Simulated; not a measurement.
CH₄Cl₃F₃Si₂, closed shell: a trajectory.

The input file, in.yaml:

```yaml
crystal:
  periodic: [false, false, false]
  atoms:
    - {symbol: Si, position_ang: [-0.750982, 0.436052, -1.278304]}
    - {symbol: H, position_ang: [-0.278486, -0.975097, -0.378372]}
    - {symbol: Cl, position_ang: [0.304117, -0.343045, -2.845470]}
    - {symbol: Cl, position_ang: [-2.681746, -0.186698, -1.032162]}
    - {symbol: Cl, position_ang: [-1.023159, 2.396525, -1.895446]}
    - {symbol: Si, position_ang: [0.611043, -1.011187, 1.097811]}
    - {symbol: C, position_ang: [0.315745, 0.919715, 0.437967]}
    - {symbol: F, position_ang: [1.420674, -0.571632, 2.399466]}
    - {symbol: F, position_ang: [1.689948, -1.902879, 0.359711]}
    - {symbol: F, position_ang: [-0.611256, -1.776606, 1.748559]}
    - {symbol: H, position_ang: [-0.669895, 0.610459, 0.798540]}
    - {symbol: H, position_ang: [1.063936, 0.518477, -0.252028]}
    - {symbol: H, position_ang: [0.610161, 1.885915, 0.839728]}
basis:
  gaussian: {orbitals: def2-SVP}
hamiltonian: {xc: lda}
md: {n_steps: 30, timestep: 0.5, temperature: 200, ensemble: nve, seed: 194, initial_velocities: maxwell_boltzmann}
```

Run by:

```bash
dft run in.yaml --threads 2 --pin off --events-out ev --progress --plain --max-ram 20480MiB --backend cpu
```

What the program printed:

```
Functional definition: SPW92
  name "SPW92"
  cite "Dirac, Proc. Camb. Phil. Soc. 26, 376 (1930) doi:10.1017/S0305004100016108"
  cite "Slater, Phys. Rev. 81, 385 (1951) doi:10.1103/PhysRev.81.385"
  cite "Perdew & Wang, Phys. Rev. B 45, 13244 (1992) doi:10.1103/PhysRevB.45.13244"
  exchange = slater_x
  correlation = pw_c
1811 factors; their error is unknown
mean field evaluation 1: about -62303.2325 eV, gradient 6.8e1 eV
mean field evaluation 2: about -62286.2862 eV, gradient 1.1e2 eV
mean field evaluation 4: about -62312.2624 eV, gradient 5.0e0 eV
mean field evaluation 8: about -62312.3139 eV, gradient 3.1e-1 eV
mean field evaluation 16: about -62312.1824 eV, gradient 2.0e-3 eV
mean field -62312.18235116 eV, -2289.9304646909 hartree, gradient 2.1e-5 eV, S^2 0.000000; 0 other end points of the search recorded, 0 dependent functions left out
the calculation of the forces begins
reference -62312.18238465 eV, -2289.9304659218 hartree; 58, 58 occupied and 108, 108 virtual orbitals, 1811 factors
md step     0: t =     0.00 fs  T =   200.0 K  F+E_penalty+E_count = -62312.18235116 eV  E_kin = 0.284372 eV  conserved = -62311.89797916 eV  (31 SCF iters)
md step     1: t =     0.50 fs  T =   200.2 K  F+E_penalty+E_count = -62312.18256171 eV  E_kin = 0.284590 eV  conserved = -62311.89797184 eV  (32 SCF iters)
md step     2: t =     1.00 fs  T =   196.2 K  F+E_penalty+E_count = -62312.17677591 eV  E_kin = 0.278899 eV  conserved = -62311.89787670 eV  (32 SCF iters)
md step     3: t =     1.50 fs  T =   188.9 K  F+E_penalty+E_count = -62312.16632236 eV  E_kin = 0.268577 eV  conserved = -62311.89774559 eV  (31 SCF iters)
md step     4: t =     2.00 fs  T =   179.7 K  F+E_penalty+E_count = -62312.15314432 eV  E_kin = 0.255520 eV  conserved = -62311.89762460 eV  (32 SCF iters)
md step     5: t =     2.50 fs  T =   169.9 K  F+E_penalty+E_count = -62312.13908600 eV  E_kin = 0.241549 eV  conserved = -62311.89753666 eV  (32 SCF iters)
md step     6: t =     3.00 fs  T =   160.4 K  F+E_penalty+E_count = -62312.12552504 eV  E_kin = 0.228046 eV  conserved = -62311.89747897 eV  (32 SCF iters)
md step     7: t =     3.50 fs  T =   151.9 K  F+E_penalty+E_count = -62312.11337696 eV  E_kin = 0.215938 eV  conserved = -62311.89743886 eV  (32 SCF iters)
md step     8: t =     4.00 fs  T =   144.8 K  F+E_penalty+E_count = -62312.10326667 eV  E_kin = 0.205859 eV  conserved = -62311.89740782 eV  (32 SCF iters)
md step     9: t =     4.50 fs  T =   139.4 K  F+E_penalty+E_count = -62312.09565417 eV  E_kin = 0.198267 eV  conserved = -62311.89738713 eV  (32 SCF iters)
md step    10: t =     5.00 fs  T =   136.0 K  F+E_penalty+E_count = -62312.09082642 eV  E_kin = 0.193443 eV  conserved = -62311.89738372 eV  (32 SCF iters)
md step    11: t =     5.50 fs  T =   134.6 K  F+E_penalty+E_count = -62312.08881156 eV  E_kin = 0.191411 eV  conserved = -62311.89740068 eV  (32 SCF iters)
md step    12: t =     6.00 fs  T =   135.0 K  F+E_penalty+E_count = -62312.08934363 eV  E_kin = 0.191911 eV  conserved = -62311.89743228 eV  (32 SCF iters)
md step    13: t =     6.50 fs  T =   136.8 K  F+E_penalty+E_count = -62312.09196549 eV  E_kin = 0.194504 eV  conserved = -62311.89746114 eV  (32 SCF iters)
md step    14: t =     7.00 fs  T =   139.8 K  F+E_penalty+E_count = -62312.09627628 eV  E_kin = 0.198806 eV  conserved = -62311.89747061 eV  (32 SCF iters)
md step    15: t =     7.50 fs  T =   144.0 K  F+E_penalty+E_count = -62312.10218519 eV  E_kin = 0.204733 eV  conserved = -62311.89745258 eV  (32 SCF iters)
md step    16: t =     8.00 fs  T =   149.5 K  F+E_penalty+E_count = -62312.11000239 eV  E_kin = 0.212581 eV  conserved = -62311.89742102 eV  (32 SCF iters)
md step    17: t =     8.50 fs  T =   156.7 K  F+E_penalty+E_count = -62312.12021803 eV  E_kin = 0.222811 eV  conserved = -62311.89740718 eV  (32 SCF iters)
md step    18: t =     9.00 fs  T =   165.7 K  F+E_penalty+E_count = -62312.13303303 eV  E_kin = 0.235591 eV  conserved = -62311.89744155 eV  (32 SCF iters)
md step    19: t =     9.50 fs  T =   176.1 K  F+E_penalty+E_count = -62312.14791699 eV  E_kin = 0.250387 eV  conserved = -62311.89752954 eV  (32 SCF iters)
md step    20: t =    10.00 fs  T =   187.0 K  F+E_penalty+E_count = -62312.16354201 eV  E_kin = 0.265900 eV  conserved = -62311.89764207 eV  (32 SCF iters)
md step    21: t =    10.50 fs  T =   197.3 K  F+E_penalty+E_count = -62312.17823012 eV  E_kin = 0.280500 eV  conserved = -62311.89772985 eV  (31 SCF iters)
md step    22: t =    11.00 fs  T =   206.0 K  F+E_penalty+E_count = -62312.19069038 eV  E_kin = 0.292936 eV  conserved = -62311.89775437 eV  (31 SCF iters)
md step    23: t =    11.50 fs  T =   213.0 K  F+E_penalty+E_count = -62312.20058134 eV  E_kin = 0.302866 eV  conserved = -62311.89771553 eV  (31 SCF iters)
md step    24: t =    12.00 fs  T =   218.6 K  F+E_penalty+E_count = -62312.20851325 eV  E_kin = 0.310860 eV  conserved = -62311.89765313 eV  (31 SCF iters)
md step    25: t =    12.50 fs  T =   223.5 K  F+E_penalty+E_count = -62312.21547213 eV  E_kin = 0.317854 eV  conserved = -62311.89761855 eV  (31 SCF iters)
md step    26: t =    13.00 fs  T =   228.2 K  F+E_penalty+E_count = -62312.22205593 eV  E_kin = 0.324415 eV  conserved = -62311.89764117 eV  (31 SCF iters)
md step    27: t =    13.50 fs  T =   232.3 K  F+E_penalty+E_count = -62312.22803921 eV  E_kin = 0.330332 eV  conserved = -62311.89770760 eV  (31 SCF iters)
md step    28: t =    14.00 fs  T =   235.5 K  F+E_penalty+E_count = -62312.23255819 eV  E_kin = 0.334785 eV  conserved = -62311.89777283 eV  (31 SCF iters)
md step    29: t =    14.50 fs  T =   237.0 K  F+E_penalty+E_count = -62312.23476406 eV  E_kin = 0.336974 eV  conserved = -62311.89779045 eV  (31 SCF iters)
md step    30: t =    15.00 fs  T =   236.8 K  F+E_penalty+E_count = -62312.23450675 eV  E_kin = 0.336767 eV  conserved = -62311.89773934 eV  (32 SCF iters)
Total energy: -62312.23454053 eV, -2289.9323826149 hartree
Atom 0 at    -0.733085     0.446580    -1.288113 Å, force    -0.645777     0.691072     0.801663 eV/Å
Atom 1 at    -0.237151    -1.110010    -0.241993 Å, force    -0.302771    -0.031975    -0.769481 eV/Å
Atom 2 at     0.322456    -0.328726    -2.841721 Å, force     0.134390    -0.311159     0.046744 eV/Å
Atom 3 at    -2.725419    -0.149544    -1.033923 Å, force     0.914920    -0.099936     0.038414 eV/Å
Atom 4 at    -1.044789     2.391705    -1.907964 Å, force     0.012217     0.239266    -0.136782 eV/Å
Atom 5 at     0.608005    -1.026836     1.060334 Å, force     0.504788    -1.866166     1.352966 eV/Å
Atom 6 at     0.270096     0.881556     0.374702 Å, force    -0.863763     0.841583     0.160115 eV/Å
Atom 7 at     1.426706    -0.564572     2.421305 Å, force    -0.607342     0.125581    -1.222105 eV/Å
Atom 8 at     1.764724    -1.937313     0.391314 Å, force     0.104993     0.260599     0.098518 eV/Å
Atom 9 at    -0.608809    -1.781508     1.793853 Å, force    -0.163890    -0.039607     0.424427 eV/Å
Atom 10 at    -0.592671     0.496570     1.040734 Å, force     0.860839     0.225503    -0.416187 eV/Å
Atom 11 at     1.169739     0.349270    -0.028187 Å, force     0.249849     0.292239     0.109212 eV/Å
Atom 12 at     0.598265     1.868899     0.818051 Å, force    -0.198453    -0.327000    -0.487503 eV/Å
Dipole moment:     0.084053     0.454910    -0.026178 e Å

[the SCF lines of later steps are left out]
```

Time: 95 s of wall clock on 2 CPU threads; the host was shared. Peak host memory: 0.94 GiB.
